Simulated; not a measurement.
Two structures, one formula

The two ends of one reaction step of C₂H₁₀BN, closed shell (PBE0-D4/def2-TZVP).

A:

B1  (0.372, -0.295, 0.036)
N2  (1.259, 0.578, 0.675)
C3  (-0.583, -1.204, 0.901)
C4  (0.330, -0.346, -1.540)
H5  (-1.164, 2.271, 0.363)
H6  (-1.811, 2.626, 0.246)
H7  (1.332, 0.653, 1.675)
H8  (1.893, 1.180, 0.177)
H9  (-0.439, -2.262, 0.656)
H10  (-1.631, -0.986, 0.667)
H11  (-0.454, -1.091, 1.981)
H12  (0.518, -1.363, -1.901)
H13  (1.047, 0.320, -2.030)
H14  (-0.669, -0.083, -1.904)
(Å)

B:

B1  (-0.367, 0.300, -0.076)
N2  (0.992, 0.904, 0.661)
C3  (-0.919, -0.854, 0.902)
C4  (0.112, -0.207, -1.527)
H5  (0.770, 1.265, 1.584)
H6  (-1.099, 1.279, -0.126)
H7  (1.694, 0.176, 0.766)
H8  (1.395, 1.656, 0.112)
H9  (-0.219, -1.694, 1.013)
H10  (-1.842, -1.280, 0.497)
H11  (-1.166, -0.501, 1.912)
H12  (0.837, -1.032, -1.476)
H13  (0.557, 0.580, -2.150)
H14  (-0.743, -0.591, -2.092)
(Å)

Program: an electronic-structure code. Basis: def2-TZVPP. Cores are frozen in the correlated methods. B3LYP uses VWN-RPA correlation.

Which structure is lower at CCSD(T), and by how much? (To be estimated.)

By the calculation: A, by 6.01 kcal/mol (electronic energy, against the other). By their contacts, A is a complex of C₂H₈BN ([CH3][B]([CH3])[NH2]) + H₂ and B is C₂H₁₀BN ([CH3][BH]([CH3])[NH3]).

All methods give the same order:

| method | E(B) − E(A) (kcal/mol) |
| --- | --- |
| SPW92 | 0.34 |
| PBE-D4 | 6.07 |
| BLYP-D4 | 10.32 |
| r2SCAN-D4 | 6.88 |
| B97M-V | 7.69 |
| PBE0-D4 | 4.97 |
| B3LYP-D4 | 9.06 |
| r2SCAN0-D4 | 5.82 |
| BHLYP-D4 | 8.16 |
| CAM-B3LYP-D4 | 7.91 |
| wB97X-V | 6.43 |
| wB97M-V | 6.99 |
| B2PLYP | 8.42 |
| PBE-QIDH | 4.54 |
| RPA on PBE | 6.28 |
| HF | 12.05 |
| MP2 | 6.01 |
| CCSD | 6.34 |
| CCSD(T) | 6.01 |

T1 diagnostic: at most 0.011.

Labels in which every atom is bracketed show which atoms are joined, not bond orders.

For scale, one of the runs: CCSD(T)/def2-TZVPP, 264 basis functions, launched by `dft run in.yaml --threads 4 --pin off --events-out ev --progress --plain --max-ram 9574MiB`. The run took 2.8 min on 4 CPU threads of an Intel Xeon (shared host), with 6.7 GiB of host memory at its peak.
